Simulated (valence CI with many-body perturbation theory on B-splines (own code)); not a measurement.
Results of a calculation; reference values are marked as such.
## Energy levels of Rg96+

Method: relativistic CI+MBPT: five valence electrons over a frozen Dirac-Fock core [Ne], radial functions for each j: 11 s, 11 p, 10 d, 8 f, 5 g, 2 h, with the one-electron correlation potential Σ1 (screened to all orders), the two-electron term Σ2, the three-electron term Σ3, Breit, model QED; selected single and double excitations, second order for the rest, scaled by the run's own slope (own B-spline code, finite nucleus).

No measured spectrum was set against this ion. As an estimate, large intervals hold to a few tenths of a per cent, small ones and those within an open d or f shell to about a per cent. Among the levels kept, up to 3900 cm⁻¹ of a level comes from second order outside the variational space, and about a tenth of that is noise between levels of different J, which matters for small intervals. The start configuration was taken from a lighter ion of the sequence.

Levels 46 to 90 of 185, with energies above the lowest level, (3s^2 3p1/2^2 3p3/2) J=3/2. "Leading %" is the weight of the configuration and term that name the level; weights of strongly mixed levels are sums over their largest components and can fall short. In the jj column 3d3/2^4 stands for four electrons in 3d with j = 3/2.

```csv
No.,Configuration,Term,J,E (Ry),Leading %,Leading jj,Second component,g
46,3s3p³3d,²P°,3/2,304.34,26,3s 3p1/2^2 3p3/2 3d5/2 (77 %),10 % 3s3p³3d ²D°,1.336
47,3s²3p3d²,²D°,5/2,304.58,11,3s^2 3p1/2 3d3/2 3d5/2 (54 %),11 % 3s²3p3d² ²F°,1.051
48,3s²3p3d²,⁴D°,3/2,304.76,43,3s^2 3p1/2 3d3/2 3d5/2 (96 %),18 % 3s²3p3d² ²D°,1.112
49,3s²3p3d²,²H°,9/2,305.03,57,3s^2 3p1/2 3d3/2 3d5/2 (99 %),31 % 3s²3p3d² ²G°,0.979
50,3s²3p3d²,⁴P°,1/2,305.33,40,3s^2 3p1/2 3d3/2 3d5/2 (81 %),24 % 3s²3p3d² ⁴D°,1.571
51,3s²3p3d²,⁴D°,5/2,310.71,13,3s^2 3p1/2 3d3/2 3d5/2 (68 %),13 % 3s²3p3d² ⁴F°,1.126
52,3s²3p3d²,²F°,7/2,310.80,41,3s^2 3p1/2 3d3/2 3d5/2 (80 %),23 % 3s²3p3d² ²G°,1.090
53,3s²3p3d²,²P°,3/2,311.79,22,3s^2 3p1/2 3d3/2 3d5/2 (75 %),16 % 3s²3p3d² ⁴D°,1.288
54,3s3p²3d²,⁴F,7/2,328.86,29,3s 3p1/2^2 3d3/2 3d5/2 (100 %),12 % 3s3p²3d² ⁶F,1.178
55,3s3p²3d²,⁴F,5/2,329.25,25,3s 3p1/2^2 3d3/2 3d5/2 (100 %),13 % 3s3p²3d² ⁶G,1.147
56,3s3p²3d²,⁴P,3/2,330.21,30,3s 3p1/2^2 3d3/2 3d5/2 (100 %),21 % 3s3p²3d² ⁶D,1.517
57,3s3p²3d²,²G,9/2,330.88,32,3s 3p1/2^2 3d3/2 3d5/2 (100 %),14 % 3s3p²3d² ⁴F,1.132
58,3s3p²3d²,²F,5/2,331.43,26,3s 3p1/2^2 3d3/2 3d5/2 (100 %),12 % 3s3p²3d² ⁴G,1.079
59,3s3p²3d²,²G,7/2,332.06,35,3s 3p1/2^2 3d3/2 3d5/2 (100 %),21 % 3s3p²3d² ⁴H,0.921
60,3s3p²3d²,²P,3/2,332.55,23,3s 3p1/2^2 3d3/2 3d5/2 (99 %),8 % 3s3p²3d² ⁴D,1.092
61,3s3p²3d²,²P,1/2,333.31,34,3s 3p1/2^2 3d3/2 3d5/2 (100 %),20 % 3s3p²3d² ⁴D,1.283
62,3s²3p3d²,⁴D°,7/2,344.13,41,3s^2 3p1/2 3d5/2^2 (99 %),27 % 3s²3p3d² ²F°,1.225
63,3s²3p3d²,²G°,9/2,344.67,38,3s^2 3p1/2 3d5/2^2 (100 %),25 % 3s²3p3d² ⁴G°,1.104
64,3s²3p3d²,²P°,3/2,345.56,30,3s^2 3p1/2 3d5/2^2 (99 %),24 % 3s²3p3d² ²D°,1.287
65,3s²3p3d²,²F°,5/2,345.87,39,3s^2 3p1/2 3d5/2^2 (100 %),29 % 3s²3p3d² ²D°,1.062
66,3s²3p3d²,²P°,1/2,348.97,70,3s^2 3p1/2 3d5/2^2 (99 %),21 % 3s²3p3d² ⁴D°,0.615
67,3s3p²3d²,⁴F,9/2,368.91,36,3s 3p1/2^2 3d5/2^2 (100 %),13 % 3s3p²3d² ⁶D,1.253
68,3s3p²3d²,⁴P,5/2,370.85,23,3s 3p1/2^2 3d5/2^2 (100 %),16 % 3s3p²3d² ²D,1.325
69,3s3p²3d²,²F,7/2,371.75,27,3s 3p1/2^2 3d5/2^2 (100 %),11 % 3s3p²3d² ²G,1.077
70,3s3p²3d²,²D,3/2,372.48,28,3s 3p1/2^2 3d5/2^2 (100 %),15 % 3s3p²3d² ⁴F,1.029
71,3s3p²3d²,⁴P,1/2,374.70,42,3s 3p1/2^2 3d5/2^2 (100 %),20 % 3s3p²3d² ²S,1.943
72,3s²3p³,²P°,3/2,416.74,50,3s^2 3p3/2^3 (99 %),28 % 3s²3p³ ²D°,1.297
73,3s²3p²4s,⁴P,1/2,427.68,45,3s^2 3p1/2^2 4s (100 %),33 % 3s²3p²4s ²S,1.979
74,3s²3p²4p,²P°,1/2,438.18,48,3s^2 3p1/2^2 4p1/2 (100 %),37 % 3s²3p²4p ⁴D°,0.639
75,3s3p⁴,⁴P,3/2,438.33,64,3s 3p1/2 3p3/2^3 (81 %),16 % 3s3p⁴ ²D,1.447
76,3s3p⁴,²D,5/2,440.96,57,3s 3p1/2 3p3/2^3 (85 %),27 % 3s3p⁴ ⁴P,1.270
77,3s3p⁴,²P,1/2,442.88,37,3s 3p1/2 3p3/2^3 (56 %),21 % 3s²3p²3d ⁴P,1.498
78,3s3p⁴,²P,3/2,443.34,31,3s 3p1/2 3p3/2^3 (70 %),20 % 3s3p⁴ ⁴P,1.186
79,3s²3p²3d,²F,7/2,446.40,40,3s^2 3p3/2^2 3d3/2 (99 %),29 % 3s²3p²3d ²G,1.072
80,3s²3p²3d,⁴D,5/2,447.18,23,3s^2 3p3/2^2 3d3/2 (85 %),22 % 3s²3p²3d ²F,1.133
81,3s²3p²3d,⁴D,3/2,448.29,25,3s^2 3p3/2^2 3d3/2 (78 %),14 % 3s²3p²3d ⁴P,1.093
82,3s²3p²3d,⁴P,1/2,448.90,31,3s^2 3p3/2^2 3d3/2 (57 %),29 % 3s3p⁴ ²P,1.619
83,3s²3p²3d,²D,3/2,449.93,47,3s^2 3p3/2^2 3d3/2 (73 %),17 % 3s3p⁴ ²D,0.828
84,3s3p³3d,⁶D°,3/2,463.45,30,3s 3p1/2 3p3/2^2 3d3/2 (88 %),21 % 3s3p³3d ⁴D°,1.237
85,3s3p³3d,⁶D°,1/2,464.42,48,3s 3p1/2 3p3/2^2 3d3/2 (98 %),19 % 3s3p³3d ⁴D°,2.161
86,3s3p³3d,⁴F°,5/2,464.81,36,3s 3p1/2 3p3/2^2 3d3/2 (97 %),24 % 3s3p³3d ⁶D°,1.174
87,3s3p³3d,⁴G°,7/2,466.21,38,3s 3p1/2 3p3/2^2 3d3/2 (99 %),18 % 3s3p³3d ⁴F°,1.137
88,3s3p³3d,²G°,9/2,467.80,50,3s 3p1/2 3p3/2^2 3d3/2 (99 %),38 % 3s3p³3d ⁴G°,1.122
89,3p⁵,²P°,3/2,468.26,24,3s 3p1/2 3p3/2^2 3d3/2 (68 %),19 % 3s3p³3d ⁴F°,1.068
90,3s3p³3d,⁴F°,3/2,469.17,26,3s 3p1/2 3p3/2^2 3d3/2 (74 %),20 % 3p⁵ ²P°,1.050
```

Timing: the run behind this took 2.6 min on one thread of Arm Neoverse V2. The host was shared, so the time is rough.
